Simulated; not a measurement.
Species: the actinium ion Ac4+. Configuration: [Hg] 6p5.

All-electron calculation, scalar-relativistic Kohn-Sham, BLYP, spin-polarised, spherical densities, finite nucleus; open shells are filled with parallel spins first (spin-orbit coupling, left out, can overturn this in heavy ions); Fermi nuclear charge, rms radius 5.6697 fm. Program: a radial shooting solver on a logarithmic mesh with Libxc functionals.

Energy parts (hartree):
total: -25689.7012
kinetic: 29789.8754
electron-nucleus: -64557.2717
Hartree: 9522.4523
exchange-correlation: -444.7572

Orbitals (lengths in bohr, moments of r in powers of bohr):
1s up: occ. 1; eigenvalue (hartree) -3933.437; <r^4> 2.334e-07
1s down: occ. 1; eigenvalue (hartree) -3933.435; <r^4> 2.334e-07
2s up: occ. 1; eigenvalue (hartree) -727.3036; <r^4> 0.00003247
2s down: occ. 1; eigenvalue (hartree) -727.3029; <r^4> 0.00003247
2p up: occ. 3; eigenvalue (hartree) -611.3721; <r^4> 0.00002863
2p down: occ. 3; eigenvalue (hartree) -611.3710; <r^4> 0.00002863
3s up: occ. 1; eigenvalue (hartree) -182.3429; <r^4> 0.001149
3s down: occ. 1; eigenvalue (hartree) -182.3421; <r^4> 0.001149
3p up: occ. 3; eigenvalue (hartree) -149.8580; <r^4> 0.001339
3p down: occ. 3; eigenvalue (hartree) -149.8570; <r^4> 0.001339
3d up: occ. 5; eigenvalue (hartree) -120.1286; <r^4> 0.001031
3d down: occ. 5; eigenvalue (hartree) -120.1277; <r^4> 0.001031
4s up: occ. 1; eigenvalue (hartree) -46.26598; <r^4> 0.02373
4s down: occ. 1; eigenvalue (hartree) -46.26450; <r^4> 0.02373
4p up: occ. 3; eigenvalue (hartree) -35.63487; <r^4> 0.03253
4p down: occ. 3; eigenvalue (hartree) -35.63333; <r^4> 0.03253
4d up: occ. 5; eigenvalue (hartree) -24.41609; <r^4> 0.04157
4d down: occ. 5; eigenvalue (hartree) -24.41439; <r^4> 0.04156
4f up: occ. 7; eigenvalue (hartree) -12.34542; <r^4> 0.05181
4f down: occ. 7; eigenvalue (hartree) -12.34361; <r^4> 0.05179
5s up: occ. 1; eigenvalue (hartree) -10.93136; <r^4> 0.4563
5s down: occ. 1; eigenvalue (hartree) -10.92752; <r^4> 0.4562
5p up: occ. 3; eigenvalue (hartree) -7.71766; <r^4> 0.7556
5p down: occ. 3; eigenvalue (hartree) -7.71389; <r^4> 0.7542
5d up: occ. 5; eigenvalue (hartree) -4.22097; <r^4> 1.660
5d down: occ. 5; eigenvalue (hartree) -4.21487; <r^4> 1.647
5f up: occ. 0; eigenvalue (hartree) -1.20611; <r^4> 16.68
5f down: occ. 0; eigenvalue (hartree) -1.18685; <r^4> 16.74
6s up: occ. 1; eigenvalue (hartree) -2.73037; <r^4> 10.56
6s down: occ. 1; eigenvalue (hartree) -2.70503; <r^4> 10.53
6p up: occ. 3; eigenvalue (hartree) -1.93553; <r^4> 21.85
6p down: occ. 2; eigenvalue (hartree) -1.90741; <r^4> 22.13
7s up: occ. 0; eigenvalue (hartree) -1.05571; <r^4> 182.8
7s down: occ. 0; eigenvalue (hartree) -1.04713; <r^4> 187.1

The highest occupied level is 6p down at -51.903 eV. Summed over all electrons, <r^2> = 46.64 bohr^2, which gives a Langevin (diamagnetic) susceptibility term of -36.9 x 10^-6 cm^3/mol. The spin density at the nucleus is -8.525 e/bohr^3 (1s -1.143, 2s 0.366, 3s 0.412, 4s 0.240, 5s 0.717, 6s -9.117). Spin moment in Bohr magnetons: 1. The electron density at the nucleus is 5.312e+06 e/bohr^3 (large components only). The density falls to 0.001 e/bohr^3 at r = 3.54 bohr. For comparison, the ionisation energy in NIST's Atomic Spectra Database is 55 eV (theoretical). In exact Kohn-Sham theory the highest level is minus the ionisation energy, but local and semilocal functionals leave it too shallow, through self-interaction and a potential that decays too fast; potentials with the right tail come closer.

Cost: the run behind this took 0.31 s (wall time) on one thread (processor not recorded).
